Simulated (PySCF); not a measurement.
CHO₂ (SMILES [O]C=O), doublet, geometry from GFN2-xTB.

The PySCF input:
```python
from pyscf import gto, scf

mol = gto.M(
    atom='''
O     1.15623491   -0.01312691    0.00983414
C    -0.02457140    0.19152173    0.00045866
O    -1.11548103   -0.30452915   -0.01059486
H    -0.17860263    1.39211811    0.00333384
''',
    basis='aug-cc-pvdz',
    spin=1,
    verbose=4,
    symmetry=True,
)

mf = scf.UHF(mol)
mf.kernel()
mf.analyze()
```

### Question
Estimate the HOMO energy that HF/aug-cc-pVDZ run with PySCF returns for this input.

### Answer
-11.66 eV

### Question
Give the nuclear repulsion energy at the level HF/aug-cc-pVDZ.

### Answer
64.1671 Eh

### Question
Give the dipole moment at the level HF/aug-cc-pVDZ.

### Answer
1.86 D

### Question
Predict the <S^2> from HF/aug-cc-pVDZ.

### Answer
0.789

### Question
Give the total energy at the level HF/aug-cc-pVDZ.

### Answer
-188.1150 Eh

### Question
Estimate the number of basis functions that HF/aug-cc-pVDZ returns for this input.

### Answer
78

These values belong to the state on which the SCF converged, which isn't shown to be the lowest.
